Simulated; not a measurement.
The ytterbium ion Yb24+, 46 electrons, occupied as [Kr] 4d9 5d1 (not the ground configuration). Calculated with a radial shooting solver on a logarithmic mesh with Libxc functionals: scalar-relativistic Kohn-Sham, LDA (Slater exchange, Perdew-Zunger correlation), spin-unpolarised, spherical densities, finite nucleus; Fermi nuclear charge, rms radius 5.3108 fm.

X-ray form factor f0, the Fourier transform of the density (f0(0) = 46):

| sin(theta)/lambda (1/angstrom) | f0 (electrons) |
|---|---|
| 0.05 | 45.881 |
| 0.1 | 45.528 |
| 0.15 | 44.952 |
| 0.2 | 44.171 |
| 0.25 | 43.210 |
| 0.3 | 42.094 |
| 0.4 | 39.517 |
| 0.5 | 36.666 |
| 0.6 | 33.741 |
| 0.8 | 28.221 |
| 1 | 23.651 |
| 1.25 | 19.507 |
| 1.5 | 16.767 |
| 2 | 13.196 |

The run behind this took 0.11 s (wall time) on one thread of Intel Xeon Platinum 8488C. The host was shared, so the time is rough.
